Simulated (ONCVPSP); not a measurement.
Building the ONCV potential for K (PBE, scalar-relativistic).

* Element: potassium
* Generator: ONCVPSP 4.0.1
* Type: optimised norm-conserving Vanderbilt (ONCV)
* Functional: PBE
* Relativity: scalar-relativistic
* Frozen core: [Ne]
* Valence charge: 9
* Reference configuration: 3s2 3p6 4s1
* Partial waves: 3s+4s: rc 2.20 bohr, ncon 4, nbas 8, qcut 7.1 1/bohr, 2 projectors; 3p: rc 2.25 bohr, ncon 4, nbas 8, qcut 7.6 1/bohr, 2 projectors, debl 3.1 Ha; d scattering state at 0.24 Ha: rc 1.75 bohr, ncon 4, nbas 8, qcut 4.7 1/bohr, 2 projectors, debl 1.4 Ha
* Local potential: polynomial inside 1.70 bohr (lpopt 2, dvloc0 6 Ha)
* Core correction: Teter function, fcfact 4.75, rcfact 1.5

All-electron outer shells of the reference configuration (PBE, scalar-relativistic, ld1.x):

| shell | level (eV) | outermost node (bohr) | outermost maximum (bohr) |
| --- | --- | --- | --- |
| 2p | -280.12 | – | 0.26 |
| 3s | -35.34 | 0.48 | 1.08 |
| 3p | -18.81 | 0.45 | 1.15 |
| 4s | -2.32 | 1.59 | 4.18 |

Calculated quality:

```
Cutoffs needed             : 13 Ha and 16 Ha (the cutoffs (Ha) at which the residual kinetic energy of the hardest occupied pseudo-wave falls to 1 and 0.1 mHa per electron) The cutoffs count occupied waves only; projector 1 of the d channel, the hardest unoccupied one, needs 64 Ha at the loose tolerance.
Ghost test                 : no bound ghost flagged; no localised positive-energy state flagged
Largest excitation error   : +3.8 meV (all-electron minus pseudo) for 3s2 3p5 4s1, out of 4 test configurations
rms error of d²Exc/dni dnj : 1.57 mHa without and 1.84 mHa with the model core
```

Generation and tests took about 2.9 s on one core of a shared server CPU.
